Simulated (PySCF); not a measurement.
Compound: C3H3FO3.
Numbering: `[O:1]=[C:2]1[O:3][CH2:4][C@H:5]([F:6])[O:7]1` (hydrogens: H8, H9 on C4; H10 on C5)

The same species was optimised twice, with GFN2-xTB and with PBE0-D3(BJ)/def2-SVP (PySCF), and the same property calculations (PySCF, gas phase) were run on both structures.

```csv
coordinate,GFN2-xTB,PBE0-D3(BJ)/def2-SVP,change
C4–C5 (Å),1.541,1.523,-0.018
C5–F6 (Å),1.369,1.357,-0.012
C5–O7 (Å),1.380,1.386,+0.006
C2–O3 (Å),1.340,1.345,+0.005
O1=C2 (Å),1.178,1.181,+0.003
C2–O7 (Å),1.367,1.366,-0.001
O3–C4 (Å),1.411,1.411,0.000
C4–C5–O7 (°),104.3,103.1,-1.2
O3–C2–O7 (°),110.1,109.2,-0.9
C2–O3–C4 (°),110.8,110.1,-0.7
C4–C5–F6 (°),109.9,110.5,+0.6
O1–C2–O7 (°),124.3,124.8,+0.5
O1–C2–O3 (°),125.6,126.0,+0.4
C2–O7–C5 (°),110.5,110.3,-0.2
O3–C4–C5 (°),103.2,103.1,-0.1
```

Rotational constants: A = 5697, B = 2400, C = 1901 MHz (GFN2-xTB) against A = 5598, B = 2446, C = 1968 MHz (PBE0-D3(BJ)/def2-SVP). Point groups within 0.08 Å: C1 and C1.

On the GFN2-xTB structure: lowest singlet, TDDFT (eV) 7.17 [PBE0/def2-SVPD]; lowest triplet, Tamm–Dancoff (eV) 6.66 [PBE0/def2-SVPD]; isotropic polarisability (au) 44.7 [PBE0/def2-SVPD]; HOMO (eV) -9.27 [PBE0/def2-SVPD]; LUMO (eV) 0.20 [PBE0/def2-SVPD]; dipole (D) 4.72 [PBE0/def2-SVPD]; HOMO (eV) -9.14 [PBE0/pcSseg-1]; LUMO (eV) 0.61 [PBE0/pcSseg-1]; dipole (D) 4.80 [PBE0/pcSseg-1]; GIAO shielding of O1 (ppm) 26.3 [PBE0/pcSseg-1]; GIAO shielding of C2 (ppm) 29.6 [PBE0/pcSseg-1]; GIAO shielding of O3 (ppm) 191.2 [PBE0/pcSseg-1]; GIAO shielding of C4 (ppm) 112.8 [PBE0/pcSseg-1]; GIAO shielding of C5 (ppm) 76.9 [PBE0/pcSseg-1]; GIAO shielding of F6 (ppm) 303.4 [PBE0/pcSseg-1]; GIAO shielding of O7 (ppm) 133.8 [PBE0/pcSseg-1].

What do these properties become on the PBE0-D3(BJ)/def2-SVP structure?

| property | level | on GFN2-xTB | on PBE0-D3(BJ)/def2-SVP | change |
| --- | --- | --- | --- | --- |
| lowest singlet, TDDFT (eV) | PBE0/def2-SVPD | 7.17 | 7.12 | -0.05 |
| lowest triplet, Tamm–Dancoff (eV) | PBE0/def2-SVPD | 6.66 | 6.59 | -0.07 |
| isotropic polarisability (au) | PBE0/def2-SVPD | 44.7 | 44.7 | 0.0 |
| HOMO (eV) | PBE0/def2-SVPD | -9.27 | -9.24 | +0.03 |
| LUMO (eV) | PBE0/def2-SVPD | 0.20 | 0.17 | -0.03 |
| dipole (D) | PBE0/def2-SVPD | 4.72 | 4.85 | +0.13 |
| energy, GFN2-xTB geometry as zero (kcal/mol) | PBE0/def2-SVPD | 0.0 | -0.3 | -0.3 |
| HOMO (eV) | PBE0/pcSseg-1 | -9.14 | -9.11 | +0.03 |
| LUMO (eV) | PBE0/pcSseg-1 | 0.61 | 0.54 | -0.07 |
| dipole (D) | PBE0/pcSseg-1 | 4.80 | 4.92 | +0.12 |
| energy, GFN2-xTB geometry as zero (kcal/mol) | PBE0/pcSseg-1 | 0.0 | -0.4 | -0.4 |
| GIAO shielding of O1 (ppm) | PBE0/pcSseg-1 | 26.3 | 25.4 | -0.9 |
| GIAO shielding of C2 (ppm) | PBE0/pcSseg-1 | 29.6 | 29.0 | -0.6 |
| GIAO shielding of O3 (ppm) | PBE0/pcSseg-1 | 191.2 | 190.4 | -0.8 |
| GIAO shielding of C4 (ppm) | PBE0/pcSseg-1 | 112.8 | 113.1 | +0.3 |
| GIAO shielding of C5 (ppm) | PBE0/pcSseg-1 | 76.9 | 78.4 | +1.5 |
| GIAO shielding of F6 (ppm) | PBE0/pcSseg-1 | 303.4 | 310.7 | +7.3 |
| GIAO shielding of O7 (ppm) | PBE0/pcSseg-1 | 133.8 | 129.9 | -3.9 |

The heavy atoms differ by 0.062 Å rms after alignment. Among bonds between heavy atoms C4–C5 changes most (-0.018 Å). Changes are differences of the printed values. Neither structure is proved a minimum here.

Wall-clock times with 10 atoms in the input: PBE0/pcSseg-1 NMR shielding (2 runs), 9.9 to 16 s each; PBE0-D3(BJ)/def2-SVP geometry optimisation, 51 s; TDDFT PBE0/def2-SVPD (2 runs), 38 s to 2.1 min each. They ran on one thread (processor not recorded). This isn't a like-for-like benchmark.
